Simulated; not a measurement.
Reaction (formal exchange of groups at a Ge–O bond): `FC(F)(F)[O][GeH2][Cl]` + `CBCF` → `C[BH][GeH2][Cl]` + `FCOC(F)(F)F`

Computed with an electronic-structure code on PBE0-D4/def2-TZVP structures; ΔE is electronic, products minus reactants. CCSD(T)/CBS is the MP2 limit (def2-TZVPP, def2-QZVPP) plus CCSD(T) − MP2 in def2-TZVPP, frozen cores. DFT in def2-TZVPP. B3LYP here is the variant with VWN-RPA as its local correlation; programs differ in this. For Ge outer-core shells are correlated without core-valence functions, which leaves a few kJ/mol of doubt a bond. Scalar relativity is left out up to krypton. One conformer a species, not always the lowest.

`FC(F)(F)[O][GeH2][Cl]`:

```xyz
9

F     0.278    1.474    0.949
C     0.511    1.216   -0.354
F     1.654    1.810   -0.682
F    -0.466    1.809   -1.045
O     0.586   -0.086   -0.607
Ge   -0.308   -1.354    0.307
Cl   -2.397   -0.980    0.106
H     0.071   -2.617   -0.456
H     0.072   -1.272    1.782
```

`CBCF`:

```xyz
10

C    -0.722   -0.745    0.898
B    -0.048   -0.390   -0.459
C     0.731    0.948   -0.619
F     1.294    1.171   -1.867
H    -0.330   -1.703    1.259
H    -0.609   -0.003    1.692
H    -1.792   -0.926    0.740
H    -0.125   -1.145   -1.386
H     1.535    0.998    0.132
H     0.066    1.795   -0.389
```

`C[BH][GeH2][Cl]`:

```xyz
10

C    -0.711   -0.683   -1.223
B    -0.796    0.213    0.027
Ge    0.864    0.679    1.162
Cl    2.636   -0.170    0.224
H    -0.900   -1.693   -0.811
H    -1.499   -0.516   -1.961
H     0.269   -0.735   -1.700
H    -1.851    0.620    0.427
H     0.842    0.094    2.587
H     1.146    2.190    1.269
```

`FCOC(F)(F)F`:

Z-matrix (Å, degrees):
```
C
O 1 1.398
F 1 1.359 2 110.2
H 1 1.093 2 111.3 3 -120.5
H 1 1.089 2 105.9 3 117.4
C 2 1.351 1 116.9 3 87.9
F 6 1.339 2 111.7 1 62.9
F 6 1.319 2 107.8 1 -177.9
F 6 1.331 2 112.8 1 -57.6
```

| level | ΔE (kJ/mol) |
| --- | --- |
| B3LYP | 95.0 |
| MP2/def2-QZVPP | 99.2 |

What does CCSD(T)/CBS give? (An estimate is asked.)

Computed: +91.9 kJ/mol. The listed levels differ from it by 3.1, 7.3 kJ/mol.

Largest T1 diagnostic among the species: 0.012.

CCSD(T)/CBS has its own doubt, a few kJ/mol and more with outer-core shells, so smaller differences from it don't rank the levels.

Wall times of runs on species here (9 to 10 atoms): PBE0-D4/def2-TZVPP single point (4 runs), 1.9 to 2.6 s each on 2 to 4 threads, plus one NVIDIA H100 GPU for one of the runs; MP2/def2-QZVPP single point (4 runs), 3.9 to 21 s each on 2 to 4 threads, plus one NVIDIA H100 GPU for one of the runs; CCSD(T)/def2-TZVPP single point (4 runs), 4.8 s to 5 min each on 2 to 4 threads, plus one NVIDIA H100 GPU for one of the runs; PBE0-D4/def2-TZVP vibrational analysis (2 runs), 92 s to 2.3 min each on 2 to 4 threads. They ran on various AMD EPYC, Arm Neoverse and Intel Xeon processors. The hosts and some GPUs were shared with other jobs. The program was a development build.
